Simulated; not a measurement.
Isolated molecules relaxed with PBE0-D4/def2-TZVP; ΔE leaves out vibrations. CCSD(T)/CBS is the MP2 limit (def2-TZVPP, def2-QZVPP) plus CCSD(T) − MP2 in def2-TZVPP, frozen cores. DFT in def2-TZVPP. For Br outer-core shells are correlated without core-valence functions, which leaves a few kJ/mol of doubt a bond. Scalar relativity is left out up to krypton. One conformer a species, not always the lowest.

`B[CH](Cl)[Zn][F]` + HBr → `[F][Zn][Br]` + `BCCl`  (ligand exchange at a Zn–C bond)

```tsv
level	ΔE (kJ/mol)
ωB97X-V	-117.4
PBE	-89.9
r2SCAN	-101.0
PBE0	-107.6
HF/def2-TZVPP	-173.4
MP2/def2-TZVPP	-99.7
SCS-MP2/def2-TZVPP	-109.1
CCSD/def2-TZVPP	-113.8
```

(1) What does CCSD(T)/CBS give? (Best estimate.)

Largest T1 diagnostic among the species: 0.015.

Results:

(1) The program gave: -113.9 kJ/mol. The listed levels differ from it by -3.5, 24.0, 12.9, 6.3, -59.5, 14.2, 4.8, 0.1 kJ/mol.

In def2-TZVPP, CCSD(T) changes the Hartree–Fock value by +70.8 kJ/mol (the triples alone add +11.1 kJ/mol) and MP2 by +73.8 kJ/mol. The D4 term adds +5.9 kJ/mol with B3LYP and +3.2 kJ/mol with PBE0; it sums over pairs of atoms, weighted by their polarisabilities, and B3LYP, whose exchange is more repulsive, gets the larger term.

B3LYP here is the variant with VWN-RPA as its local correlation; programs differ in this.

Wall times of runs on species here (2 to 8 atoms): PBE0-D4/def2-TZVPP single point (4 runs), 0.5 to 3.2 s each; PBE0-D4/def2-TZVP vibrational analysis (3 runs), 3.5 to 53 s each. They ran on 2 to 4 threads of various AMD EPYC and Arm Neoverse processors. The hosts were shared, and the program was a development build.
